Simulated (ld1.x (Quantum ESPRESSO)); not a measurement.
# polonium: TM pseudisation with PBE, fully relativistic reference atom.

Po, norm-conserving Troullier–Martins (Kleinman–Bylander form), made with ld1.x (Quantum ESPRESSO) 7.5 (PBE, fully relativistic). Core [Kr] 4d10 4f14 5s2, reference 5p6 5d10 6s2 6p4. Waves: 6s (bound): rc 1.35 bohr; 5p (bound): rc 0.95 bohr; 5d (bound): rc 1.30 bohr. Local part: all-electron potential smoothed inside 1.10 bohr (lloc = -1). Core correction: none.

Open shells are filled in proportion to 2j + 1 (rel_dist='average').

Occupied shells without a wave of their own: 6p. They enter only through the test configuration that unscreens the potential.

All-electron outer shells of the reference configuration (PBE, scalar-relativistic, ld1.x):

```
shell  level (eV)  outermost node (bohr)  outermost maximum (bohr)
   4f     -173.13                      –                      0.34
   5s     -171.91                   0.43                      0.76
   5p     -106.19                   0.47                      0.83
   5d      -33.23                   0.50                      0.99
   6s      -16.91                   0.96                      1.79
   6p       -5.62                   1.11                      2.30
```

Problem. Does the generator finish with these settings?

Solution. Yes, a potential is produced.

Problem. Estimate the cutoffs (Ry, on a coarse ladder) from which the occupation-weighted sum of valence levels, in a spherical-Bessel basis at the reference potential, stays within 10 and 1 mRy of its value at 400 Ry.

Solution. 200 Ry and over 300 Ry.

Problem. What does a ghost test show?

Solution. Ghost state, extra bound levels that the all-electron valence spectrum of the same l lacks: s at -210.3 eV. A true bound ghost makes a file unfit for plane-wave use.

Problem. Tests: 5p6 5d10 6s2 6p3; 5p6 5d10 6s2 6p2; 5p6 5d10 6s2 6p1; 5p6 5d10 6s2 6p4.3; 5p6 5d9 6s2 6p5; 5p5 5d10 6s2 6p4; 5p6 5d10 6s0 6p6. Which has the largest error in its energy relative to the reference configuration, and how large is it?

Solution. 5p6 5d10 6s2 6p1, with -1121 meV (all-electron minus pseudo) on +52.33 eV.

Time and hardware: the run behind this took 1.9 s of wall time on one thread (processor not recorded).
